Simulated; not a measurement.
Isolated molecules relaxed with PBE0-D4/def2-TZVP; ΔE leaves out vibrations. CCSD(T)/CBS is the MP2 limit (def2-TZVPP, def2-QZVPP) plus CCSD(T) − MP2 in def2-TZVPP, frozen cores. DFT in def2-TZVPP. def2 core potentials past Kr. For Te outer-core shells are correlated without core-valence functions, which leaves a few kJ/mol of doubt a bond. One conformer a species, not always the lowest.

Reaction (redistribution): `[SiH3]C[SiH2][TeH]` + `[BH2][AlH][CH2][SiH3]` → `[SiH3][CH2][AlH][TeH]` + `B[SiH2]C[SiH3]`

`[SiH3]C[SiH2][TeH]`:

Cartesian coordinates in Å:
```
Si -1.305 0.713 -0.882
C -0.556 -0.793 -0.047
Si 0.791 -0.405 1.186
Te 2.514 1.162 0.279
H -0.447 1.175 -1.999
H -2.649 0.372 -1.424
H -1.464 1.820 0.099
H -1.343 -1.339 0.486
H -0.162 -1.467 -0.815
H 0.231 0.332 2.348
H 1.444 -1.650 1.669
H 2.946 0.079 -0.900
```

`[BH2][AlH][CH2][SiH3]`:

Cartesian coordinates in Å:
```
B -0.791 0.372 -2.519
Al 0.282 -0.746 -1.073
C 1.004 0.090 0.545
Si -0.213 0.126 1.958
H -1.979 0.536 -2.463
H -0.269 0.892 -3.466
H 0.504 -2.315 -1.258
H 1.307 1.123 0.340
H 1.889 -0.466 0.872
H -0.697 -1.250 2.266
H -1.403 0.944 1.591
H 0.366 0.694 3.207
```

`[SiH3][CH2][AlH][TeH]`:

Z-matrix (Å, degrees):
```
Si
C 1 1.868
H 1 1.491 2 110.3
H 1 1.489 2 112.3 3 120.3
H 1 1.488 2 110.1 3 -118.8
Al 2 1.946 1 113.4 3 52.1
H 2 1.095 1 109.2 3 -69.5
H 2 1.096 1 108.0 3 173.5
Te 6 2.528 2 119.8 1 70.7
H 6 1.583 2 123.8 1 -107.8
H 9 1.658 6 90.9 2 -0.1
```

`B[SiH2]C[SiH3]`:

```xyz
13

B    -0.070   -1.233   -2.449
Si    0.602   -0.368   -0.764
C    -0.711    0.285    0.409
Si   -0.037    0.979    2.010
H     0.704   -1.523   -3.314
H    -1.221   -1.508   -2.630
H     1.551    0.733   -1.104
H     1.407   -1.419   -0.065
H    -1.286    1.066   -0.102
H    -1.412   -0.524    0.639
H     0.905    2.096    1.732
H     0.697   -0.078    2.757
H    -1.129    1.495    2.881
```

Task: Is it downhill or uphill in electronic energy at CCSD(T)/CBS, and by how much? (Best estimate.)

Result: Computed: Downhill: ΔE = -17.2 kcal/mol.

Task: What do these levels give: PBE-D4, r2SCAN-D4, ωB97X-V, PBE0, HF/def2-TZVPP, MP2/def2-TZVPP, CCSD/def2-TZVPP, CCSD(T)/def2-TZVPP, HF/def2-QZVPP, MP2/def2-QZVPP, HF/CBS(def2), CCSD/CBS(def2)? (An estimate is asked.)

Result: The calculation gave: PBE-D4 -16.9, r2SCAN-D4 -18.0, ωB97X-V -17.0, PBE0 -17.6, HF/def2-TZVPP -18.6, MP2/def2-TZVPP -17.9, CCSD/def2-TZVPP -17.8, CCSD(T)/def2-TZVPP -17.8, HF/def2-QZVPP -18.4, MP2/def2-QZVPP -17.5, HF/CBS(def2) -18.4, CCSD/CBS(def2) -17.2 kcal/mol.

Largest T1 diagnostic among the species: 0.011.

The D4 term adds +0.8 kcal/mol with B3LYP and +0.4 kcal/mol with PBE0; it sums over pairs of atoms, weighted by their polarisabilities, and B3LYP, whose exchange is more repulsive, gets the larger term. In def2-TZVPP, CCSD(T) changes the Hartree–Fock value by +0.8 kcal/mol (the triples alone add −0.0 kcal/mol) and MP2 changes it by +0.8 kcal/mol.

B3LYP here is the variant with VWN-RPA as its local correlation; programs differ in this.

Wall-clock times of runs on species here (11 to 13 atoms): PBE-D4/def2-TZVPP single point (4 runs), 2.6 to 4 s each on 2 to 4 threads; PBE0-D4/def2-TZVPP single point (4 runs), 2.9 to 8.5 s each on 2 to 4 threads; wB97X-V/def2-TZVPP single point (4 runs), 8.5 to 14 s each on 2 to 4 threads; MP2/def2-QZVPP single point (4 runs), 23 to 64 s each on 2 to 4 threads; PBE0-D4/def2-TZVP vibrational analysis, 3.5 min on 2 threads; CCSD(T)/def2-TZVPP single point (4 runs), 1.7 to 9.5 min each on 2 to 4 threads. They ran on various AMD EPYC and Arm Neoverse processors. The hosts were shared, so the times are rough. The program was a development build.
